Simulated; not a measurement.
All-electron atom: the strontium ion Sr5+ in [Ar] 3d10 4s2 4p3 (the NIST ground configuration). Calculated with a radial shooting solver on a logarithmic mesh with Libxc functionals: scalar-relativistic Kohn-Sham, PBE, spin-unpolarised, spherical densities, point nucleus.

Radial electron density D(r) = 4 pi r^2 rho(r):

```
   r/bohr * D(r) (the largest magnitude, 57.6, reaches the edge; | marks zero)
 0.003701 |     *
 0.004207 |      *
 0.004781 |       *
 0.005477 |         *
 0.006225 |            *
 0.007075 |              *
 0.008042 |                 *
  0.00914 |                    *
  0.01039 |                        *
  0.01181 |                           *
  0.01353 |                               *
  0.01537 |                                   *
  0.01747 |                                      *
  0.01986 |                                         *
  0.02257 |                                           *
  0.02565 |                                            *
  0.02916 |                                            *
   0.0334 |                                           *
  0.03796 |                                         *
  0.04315 |                                       *
  0.04904 |                                      *
  0.05574 |                                     *
  0.06335 |                                     *
    0.072 |                                        *
  0.08249 |                                            *
  0.09375 |                                                 *
   0.1066 |                                                    *
   0.1211 |                                                      *
   0.1376 |                                                     *
   0.1564 |                                                *
   0.1778 |                                          *
   0.2037 |                                    *
   0.2315 |                                *
   0.2631 |                               *
   0.2991 |                                 *
   0.3399 |                                    *
   0.3863 |                                      *
   0.4391 |                                     *
    0.503 |                                 *
   0.5717 |                          *
   0.6498 |                  *
   0.7385 |            *
   0.8394 |        *
    0.954 |      *
    1.084 |     *
    1.242 |    *
    1.412 |   *
    1.605 |  *
    1.824 | *
    2.073 |*
    2.356 *
    2.677 *
    3.068 *
    3.486 *
    3.963 *
    4.504 *
```

D(r) has 3 maxima, at r = 0.0276, 0.122, 0.396 bohr, and minima at 0.0562, 0.253 bohr, inside which lie 2.05, 11.03 electrons.

The run behind this took 0.11 s of wall time on one thread (processor not recorded).
